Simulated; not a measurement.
Co(NCS)2(THF)2 (C₁₀H₁₆CoN₂O₂S₂). The state is a doublet with charge 0. Geometry PBE-D4/def2-SVP.

```xyz
33

Co   -0.446   -0.351    0.962
N    -1.197   -1.944    1.395
C    -1.489   -3.108    1.461
S    -1.898   -4.667    1.509
N    -0.635    0.505    2.550
C    -0.775    1.328    3.415
S    -0.921    2.449    4.564
O    -0.016    1.382    0.089
C     1.356    1.832    0.315
C     1.290    3.350    0.195
C    -0.097    3.657    0.781
C    -0.942    2.512    0.233
H     1.992    1.329   -0.438
H     1.663    1.516    1.334
H     2.114    3.844    0.745
H     1.351    3.663   -0.868
H    -0.077    3.619    1.890
H    -0.488    4.647    0.477
H    -1.764    2.199    0.903
H    -1.346    2.724   -0.781
O     0.298   -1.163   -0.692
C    -0.676   -1.298   -1.773
C    -0.170   -2.469   -2.606
C     0.444   -3.382   -1.534
C     1.110   -2.382   -0.597
H    -0.713   -0.326   -2.303
H    -1.668   -1.515   -1.323
H    -0.986   -2.954   -3.176
H     0.601   -2.132   -3.330
H    -0.345   -3.945   -0.992
H     1.166   -4.113   -1.946
H     1.129   -2.699    0.462
H     2.136   -2.106   -0.923
```

The 6-31G sets use Cartesian d functions. Single mean-field runs in def2-TZVP are fitted with def2-universal-jkfit. At HF/6-31G, r2SCAN-D4/def2-TZVP, PBE0-D4/def2-SVP the charge 0 doublet is spin-contaminated (final ⟨S²⟩ up to 1.28, 0.75 for a pure state). At PBE0-D4/def2-TZVP a quartet of charge 0 lies 1.17 eV below the doublet, each at its own geometry.

Question: Estimate the α-spin orbital energies around the gap (eV) with HF/6-31G, BLYP-D4/def2-TZVP, r2SCAN-D4/def2-TZVP, B97M-V/def2-TZVP, PBE0-D4/def2-SVP.

Answer: 
```tsv
orbital	HF/6-31G	BLYP-D4/def2-TZVP	r2SCAN-D4/def2-TZVP	B97M-V/def2-TZVP	PBE0-D4/def2-SVP
HOMO−13	-14.16	-8.69	-9.25	-9.29	-10.41
HOMO−12	-14.14	-8.63	-9.13	-9.17	-10.25
HOMO−11	-14.04	-8.50	-8.95	-9.05	-10.10
HOMO−10	-13.99	-8.30	-8.78	-8.80	-9.83
HOMO−9	-13.74	-7.39	-7.89	-8.09	-9.41
HOMO−8	-13.65	-7.34	-7.80	-8.00	-9.09
HOMO−7	-13.52	-6.42	-7.51	-7.44	-9.03
HOMO−6	-13.46	-6.03	-6.72	-7.05	-8.51
HOMO−5	-13.08	-5.79	-6.62	-6.71	-8.46
HOMO−4	-13.01	-5.11	-5.87	-6.26	-8.25
HOMO−3	-8.73	-5.10	-5.49	-5.46	-6.17
HOMO−2	-8.62	-4.82	-5.38	-5.41	-6.06
HOMO−1	-8.52	-4.75	-5.32	-5.27	-5.97
HOMO	-8.52	-4.68	-5.18	-5.26	-5.97
LUMO	2.45	-3.35	-3.47	-3.43	-1.94
LUMO+1	3.49	-0.56	-0.50	-0.63	0.40
LUMO+2	4.33	-0.50	-0.25	-0.57	0.51
LUMO+3	4.57	-0.10	0.18	-0.12	1.07
LUMO+4	4.96	0.04	0.36	0.12	1.34
LUMO+5	5.04	0.25	0.44	0.37	1.43
β HOMO	-8.59	-4.46	-4.97	-5.08	-5.88
β LUMO	2.58	-3.86	-3.55	-3.45	-1.94
```

Cost: 5 timed runs behind this (inputs of 33 atoms) took 11 to 47 s of wall time each (median 14 s), on one NVIDIA H100 GPU, with 2 threads of AMD EPYC 7R13. Among them: BLYP-D4/def2-TZVP single point, 11 s; PBE0-D4/def2-SVP single point, 14 s; r2SCAN-D4/def2-TZVP single point, 16 s; B97M-V/def2-TZVP single point, 47 s. Launch command: `dft run in.yaml --threads 2 --pin off --events-out ev --progress --plain --max-ram 32768MiB --backend cuda --devices 0, --max-vram 18GiB`. Each time covers all that its run computed. The hosts and some GPUs were shared with other jobs. The program was a development build.
